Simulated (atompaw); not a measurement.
# Building the PAW (atompaw) potential for arsenic (As) (LDA (PW92), scalar-relativistic).

| Property | Result |
| --- | --- |
| Element | arsenic (As) |
| Generator | atompaw 4.2.0.5 |
| Type | PAW |
| Functional | LDA (PW92) |
| Relativity | scalar-relativistic |
| Frozen core | [Ar] 3d10 |
| Valence charge | 5 |
| Reference configuration | 4s2 4p3 |
| Partial waves | 4s (bound): rc 1.75 bohr; 4s channel at -0.7 Ry: rc 1.75 bohr; 4p (bound): rc 1.75 bohr; 4p channel at 0.25 Ry: rc 1.75 bohr |
| Local potential | troulliermartins scheme with l = 2 at 0.5 Ry, radius 1.50 bohr |
| Core correction | smooth core density matched at 0.90 bohr |
| Augmentation charge | gaussian compensation charge, radius 1.75 bohr; PAW radius 1.75 bohr; waves and projectors: custom rrkj gramschmidtortho |

Q: Does this generation succeed?

A: No. atompaw 4.2.0.5 stopped with "atompaw: The overlap operator has at least one negative eigenvalue!": the overlap operator built from these waves and projectors is not positive definite.

Run time: the atompaw run behind this lasted 7.2 s of wall time on one thread (processor not recorded).
